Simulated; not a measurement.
The numbers below are computed, except where a source is named.
Species: the chromium ion Cr4+. Configuration: [Ar] 3d2.

Level of theory: non-relativistic Kohn-Sham, r2SCAN, spin-polarised, spherical densities, point nucleus; open shells are filled with parallel spins first; meta-GGA in the generalised Kohn-Sham scheme (a radial shooting solver on a logarithmic mesh with Libxc functionals).

Energy parts (eV):
| part | energy |
|---|---|
| total | -28313.759 |
| kinetic | 28292.806 |
| electron-nucleus | -66053.170 |
| Hartree | 10720.149 |
| exchange-correlation | -1273.545 |

Orbitals (lengths in bohr, moments of r in powers of bohr; <r^-3> diverges for s and p1/2; r(90%) holds 90 % of the orbital's charge):
| orbital | occ. | eigenvalue (eV) | <r> | r(90%) | <r^2> | <r^-3> |
|---|---|---|---|---|---|---|
| 1s up | 1 | -5917.369 | 0.06421 | 0.114 | 0.005532 | - |
| 1s down | 1 | -5917.389 | 0.06421 | 0.114 | 0.005532 | - |
| 2s up | 1 | -729.7789 | 0.2954 | 0.458 | 0.1031 | - |
| 2s down | 1 | -728.3531 | 0.2950 | 0.457 | 0.1027 | - |
| 2p up | 3 | -628.0783 | 0.2610 | 0.428 | 0.08375 | 350.6 |
| 2p down | 3 | -627.0021 | 0.2605 | 0.426 | 0.08340 | 351.6 |
| 3s up | 1 | -135.4655 | 0.8812 | 1.31 | 0.8903 | - |
| 3s down | 1 | -132.1348 | 0.8846 | 1.31 | 0.8975 | - |
| 3p up | 3 | -106.0864 | 0.9179 | 1.39 | 0.9815 | 45.41 |
| 3p down | 3 | -102.7557 | 0.9221 | 1.40 | 0.9908 | 44.75 |
| 3d up | 2 | -59.2854 | 1.009 | 1.64 | 1.241 | 4.528 |
| 3d down | 0 | -55.8057 | 1.016 | 1.65 | 1.261 | 4.489 |
| 4s up | 0 | -39.2825 | 2.240 | 3.22 | 5.642 | - |
| 4p up | 0 | -32.0301 | 2.496 | 3.61 | 7.026 | 7.317 |

The highest occupied level is 3d up at -59.285 eV. For comparison, the ionisation energy in NIST's Atomic Spectra Database is 69.46 eV (semi-empirical). In exact Kohn-Sham theory the highest level is minus the ionisation energy, but local and semilocal functionals leave it too shallow, through self-interaction and a potential that decays too fast; potentials with the right tail come closer. Spin moment in Bohr magnetons: 2. The density falls to 0.001 e/bohr^3 at r = 2.52 bohr. Summed over all electrons, <r^2> = 10.91 bohr^2, which gives a Langevin (diamagnetic) susceptibility term of -8.64 x 10^-6 cm^3/mol.

The calculation behind this took 0.13 s of wall time on one thread (processor not recorded).
